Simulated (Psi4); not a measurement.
sodium chloride (ClNa), singlet, at a GFN2-xTB geometry (such geometries of metal compounds can be far from the true shape).

Input for Psi4:
```
memory 2 GB

molecule mol {
0 1
Na   -0.000000   -0.000000   -1.363281
Cl    0.000000    0.000000    0.882123
}

set {
  basis def2-svp
  reference rks
}

energy('b3lyp')
print_variables()
```

Task: What does this run give for the number of basis functions, dipole moment, nuclear repulsion energy, total energy?

Result: 
The number of basis functions comes out as 33, the dipole moment comes out as 7.62 D and the nuclear repulsion energy is 44.0705 Eh. The total energy comes out as -16935.8378 eV.
